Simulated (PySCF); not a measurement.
# Substituent effects on chemical shifts

Parent skeleton `[CH2:1]1[CH2:2][CH:3]([N:4]2[CH2:5][CH2:6]2)[SiH2:7]1`; one hydrogen on atom 3 is replaced by X. Hydrogens on one atom are averaged.

PySCF 2.14.0 with density-fitted response routines calculation with GFN2-xTB structure and PBE0/pcSseg-1 with gauge-including orbitals; non-relativistic Hamiltonian, isolated molecule, equivalent nuclei averaged, single conformer.

Chemical shifts δ = σref − σ; TMS for ¹³C and ²⁹Si and ¹H; NH3 for ¹⁵N, all at this level.

Known members:
| X | C1 | C2 | C3 | N4 | C5/C6 | Si7 | H(C1) | H(C2) | H(C5)/H(C6) |
| --- | --- | --- | --- | --- | --- | --- | --- | --- | --- |
| CHF2 | 4.2 | 17.8 | 65.3 | 33.3 | 21.2 | -29.7 | 1.22 | 1.56 | 1.44 |
| propynyl | 5.5 | 38.0 | 54.3 | 39.1 | 23.7 | -26.3 | 1.62 | 2.42 | 1.52 |

Four more derivatives gave (δ, ppm):
| compound | C1 | C2 | C3 | N4 | C5/C6 | Si7 | H(C1) | H(C2) | H(C5)/H(C6) |
| --- | --- | --- | --- | --- | --- | --- | --- | --- | --- |
| 1 | 2.7 | 21.4 | 67.6 | 38.3 | 21.0 | -31.4 | 0.94 | 1.51 | 1.32 |
| 2 | 5.7 | 37.7 | 53.5 | 37.6 | 24.0 | -24.9 | 1.67 | 2.50 | 1.60 |
| 3 | 3.8 | 43.1 | 61.7 | 43.9 | 22.0 | -34.9 | 1.51 | 2.21 | 1.49 |
| 4 | 2.1 | 23.0 | 65.0 | 42.8 | 21.7 | -18.7 | 1.18 | 1.70 | 1.38 |

Their substituents are CH2NH2, CH2SiH3, ethynyl, vinyl. Which is which?

Results:

1: X = CH2NH2 (NC[C@]1(N2CC2)CC[SiH2]1); 2: X = ethynyl (C#C[C@]1(N2CC2)CC[SiH2]1); 3: X = CH2SiH3 ([SiH3]C[C@@]1(N2CC2)CC[SiH2]1); 4: X = vinyl (C=C[C@@]1(N2CC2)CC[SiH2]1).

Experimental scales use liquid or dissolved standards, which lie at an offset from isolated NH3 (liquid NH3: subtract about 20 ppm).

Cost: 6 timed runs behind this (PBE0/pcSseg-1 NMR shielding; inputs of 20 to 24 atoms) took 52 s to 2 min of wall time each (median 92 s), on one thread of various Arm Neoverse processors. The hosts were shared with other jobs, which can slow a run.
